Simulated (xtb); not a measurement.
Someone meant to run GFN2-xTB in xtb 6.7.1 on F4Te (SMILES F[Te](F)(F)F), singlet, geometry from GFN2-xTB, atoms displaced at random by about 0.06 Å a coordinate.

Input for xtb:
```
$ xtb mol.xyz --gfn 2 --chrg 0 --uhf 0 --opt --iterations 3 --json

# file mol.xyz
5

Te     0.05556234    -0.04064907     0.28867797
F      1.14286093     1.46582125    -0.47473930
F      1.38937522    -1.04102856    -0.42131842
F     -1.02269813    -1.42079719    -0.55609435
F     -1.45478078     1.06919105    -0.47492293
```

What the program printed (banner, timings and long lists left out):

```
          :  Broyden damping             0.4000000          :
          :  net charge                          0          :
          :  unpaired electrons                  0          :
          ...................................................

 iter      E             dE          RMSdq      gap      omega  full diag
   1    -20.3298844 -0.203299E+02  0.163E+01    3.74       0.0  T
   2    -19.1409648  0.118892E+01  0.192E+01   11.19       1.0  T
   3    -21.8752249 -0.273426E+01  0.676E+00    6.87       1.0  T

   *** convergence criteria cannot be satisfied within 3 iterations ***

         #    Occupation            Energy/Eh            Energy/eV
      -------------------------------------------------------------
         1        2.0000           -0.9496202             -25.8405
       ...           ...                  ...                  ...
        11        2.0000           -0.5655559             -15.3896
        12        2.0000           -0.5601017             -15.2411
        13        2.0000           -0.5560340             -15.1305
        14        2.0000           -0.5518228             -15.0159
        15        2.0000           -0.5425217             -14.7628
        16        2.0000           -0.5397750             -14.6880
ERROR STOP

Error termination. Backtrace:
        17        2.0000           -0.5284896             -14.3809 (HOMO)
        18                         -0.2758709              -7.5068 (LUMO)
        19                         -0.2610165              -7.1026
        20                         -0.2188678              -5.9557
        21                          0.0400942               1.0910
        22                          0.0718562               1.9553
       ...                                ...                  ...
        25                          0.7974979              21.7010
      -------------------------------------------------------------
                  HL-Gap            0.2526187 Eh            6.8741 eV
             Fermi-level           -0.4021803 Eh          -10.9439 eV

########################################################################
[ERROR] Program stopped due to fatal error
-3- Single point calculation terminated
-2- xtb_calculator_singlepoint: Electronic structure method terminated
-1- scf: Self consistent charge iterator did not converge
########################################################################

abnormal termination of xtb
```

Problem. What went wrong, and how is it mended?

Solution. --iterations 3 is too few SCF cycles. The run doesn't converge: `-1- scf: Self consistent charge iterator did not converge`. Mend: leave the default.
```diff
-$ xtb mol.xyz --gfn 2 --chrg 0 --uhf 0 --opt --iterations 3 --json
+$ xtb mol.xyz --gfn 2 --chrg 0 --uhf 0 --opt --json
```
The mended run converges to -22.10674 Eh. GFN2-xTB ends here at a square pyramid with four equal Te–F bonds, not the seesaw shape of real gas-phase TeF4.
